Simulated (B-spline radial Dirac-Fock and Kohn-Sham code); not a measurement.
# Rf⁵⁹⁺: scattering cross sections and density moments

System: Rf⁵⁹⁺, configuration [Kr] 4d9 (predicted ground configuration).

These are calculated numbers from an atomic code on a B-spline grid; the model is relativistic Hartree-Fock (Dirac-Fock) wave functions, averaged over the configuration.

```
Sum of ⟨r⟩                          : 7.004 bohr
Sum of ⟨r²⟩                         : 1.660 bohr²
Sum of ⟨1/r⟩                        : 876.54 per bohr
Langevin diamagnetic susceptibility : -1.31 × 10⁻⁶ cm³/mol
Lamb shielding (α²/3)Σ⟨1/r⟩         : 15560 ppm
```

Coherent scattering is the Thomson cross section weighted by f₀², without anomalous dispersion; incoherent scattering is Klein-Nishina weighted by S. The Lamb formula is the non-relativistic shielding expression. Electron correlation is left out. A dash stands where the photon energy is too low for the impulse approximation behind that column.

```
hν (keV)  coherent (b)  incoherent (b)  incoherent per electron (b)
       1          1345               –                            –
  8.0478          1207               –                            –
 17.4793         868.1               –                            –
      20         783.2               –                            –
      50         292.8           11.25                        0.250
     100         106.8           14.50                        0.322
     200         34.54           14.90                        0.331
    1000         1.858           9.212                        0.205
```

Incoherent scattering overtakes coherent scattering between 200 and 1000 keV.
